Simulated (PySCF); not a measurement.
# A survey of 29Si NMR shifts

How the numbers were obtained: GFN2-xTB geometry, PBE0/pcSseg-1 with gauge-including orbitals, in PySCF 2.14 (no solvent, fast rotation and ring inversion assumed for equivalent nuclei, non-relativistic, one conformer).

Shieldings were converted by a linear fit to measured shifts: 29Si (scatter 8.9 ppm rms, 25.8 ppm with the 6 outliers that the fit left out vs TMS, solution or neat liquid). Occasional misses reach two or three times the rms, and more in compound classes unlike the fitted ones.

Q: Give the 29Si shifts of `CO[C@@H]1[C@H]([SiH3])[C@@H]1S(C)(=O)=O`, `C[SiH2][Si@@H](O)SC`, `O=C[C@@H]1C[SiH2][C@@H](C(=O)O)C1`, `CC[C@@H](C)n1cc([SiH3])nn1`, `CO[SiH2]CN(C)[SiH3]`, `CCCn1nnc(C)c1[SiH3]`.

A: 
| compound | environment | δ (ppm) |
| --- | --- | --- |
| CO[C@@H]1[C@H]([SiH3])[C@@H]1S(C)(=O)=O | silicon bonded to C, 3 H | -85.6 |
| [CH3:1][SiH2:2][Si@@H:3]([OH:4])[S:5][CH3:6] | Si3: silicon bonded to O, S, Si, H | 0.4 |
| [CH3:1][SiH2:2][Si@@H:3]([OH:4])[S:5][CH3:6] | Si2: silicon bonded to C, Si, 2 H | -76.4 |
| O=C[C@@H]1C[SiH2][C@@H](C(=O)O)C1 | silicon bonded to 2 C, 2 H, in a 5-membered ring | -19.0 |
| CC[C@@H](C)n1cc([SiH3])nn1 | silicon bonded to C, 3 H | -78.2 |
| [CH3:1][O:2][SiH2:3][CH2:4][N:5]([CH3:6])[SiH3:7] | Si3: silicon bonded to C, O, 2 H | -17.0 |
| [CH3:1][O:2][SiH2:3][CH2:4][N:5]([CH3:6])[SiH3:7] | Si7: silicon bonded to N, 3 H | -43.8 |
| CCCn1nnc(C)c1[SiH3] | silicon bonded to C, 3 H | -82.4 |

Timing: 6 timed runs behind this (PBE0/pcSseg-1 NMR shielding; inputs of 16 to 23 atoms) needed 19 s to 3.1 min of wall time each (median 87 s), on one thread of various Arm Neoverse and Intel Xeon processors (where recorded). Some hosts were shared with other jobs, which can slow a run.
